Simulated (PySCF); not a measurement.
A geometry optimisation on `C=CCn1c[n+](C)c(F)c1C`.

Computed with PBE0-D3(BJ)/def2-SVP geometry optimisation, gas phase (PySCF 2.14.0). Start geometry: GFN2-xTB. A driver script takes a list of jobs; this job's settings line and coordinates (Å) are shown.

Input:
```
{"job": {"xc": "PBE0", "basis": "def2-SVP", "d3": "d3bj", "grid": 1, "kind": "geom"}, "charge": 1, "multiplicity": 1}
C      3.436240     0.055672    -0.619558
C      2.413554    -0.423578     0.061288
C      1.479486     0.432432     0.877433
N      0.097603     0.167999     0.528029
C     -0.743980    -0.606162     1.209761
N     -1.907974    -0.682429     0.564854
C     -3.095421    -1.394285     0.963716
C     -1.781090     0.073764    -0.565690
F     -2.783152     0.181488    -1.408911
C     -0.525076     0.616174    -0.611245
C      0.098105     1.501380    -1.618547
H      4.102207    -0.591262    -1.162184
H      3.665429     1.108186    -0.645890
H      2.204655    -1.483890     0.088657
H      1.605634     0.209688     1.940526
H      1.692449     1.490145     0.709426
H     -0.523203    -1.092834     2.139992
H     -2.866530    -2.049033     1.800639
H     -3.872947    -0.687493     1.258137
H     -3.468532    -1.984856     0.126766
H      0.367374     2.460037    -1.176263
H     -0.601978     1.678922    -2.430238
H      1.002394     1.046919    -2.020619
```

Output:
```
step   0  E = -520.22153063  max force = 0.013011
step   1  E = -520.22412871  max force = 0.003960
step   2  E = -520.22417711  max force = 0.003594
step   3  E = -520.22421591  max force = 0.001190
step   4  E = -520.22424071  max force = 0.000340
step   5  E = -520.22424836  max force = 0.000207
optimisation converged
```

Energies in Eh; «max force» is the largest Cartesian gradient component in Eh/bohr.

How much energy does the optimisation release, in kcal/mol?

E(step 0) − E(last step) = 0.002718 Eh, which is 1.7 kcal/mol.

Main results: final energy -520.22425 Eh after 5 steps.

Where do the atoms end?

0.059 Å rms from the input after alignment:
```
atom  x, y, z in Å
C1     2.9402   -0.3263   -0.8457
C2     1.9139   -0.8300   -0.1614
C3     1.0053    0.0004    0.6913
N4    -0.4096   -0.1917    0.3518
C5    -1.2669   -0.9227    1.0610
N6    -2.4522   -0.9200    0.4419
C7    -3.6770   -1.5761    0.8749
C8    -2.3177   -0.1601   -0.6919
F9    -3.3341    0.0142   -1.4809
C10   -1.0368    0.3111   -0.7788
C11   -0.3975    1.1765   -1.7957
H12    3.6098   -0.9728   -1.4182
H13    3.1643    0.7456   -0.8469
H14    1.7202   -1.9093   -0.1666
H15    1.1056   -0.2640    1.7556
H16    1.2334    1.0719    0.5990
H17   -1.0443   -1.4376    1.9932
H18   -3.4508   -2.2122    1.7380
H19   -4.4262   -0.8244    1.1572
H20   -4.0687   -2.1957    0.0582
H21   -0.0898    2.1424   -1.3656
H22   -1.1129    1.3800   -2.6025
H23    0.4895    0.6924   -2.2298
```

How long does this job take on an Arm Neoverse V2 with one thread, no GPU, on a shared host?

About 2.4 min.
Labels such as C1 count atoms from 1, the log's own numbers from 0.
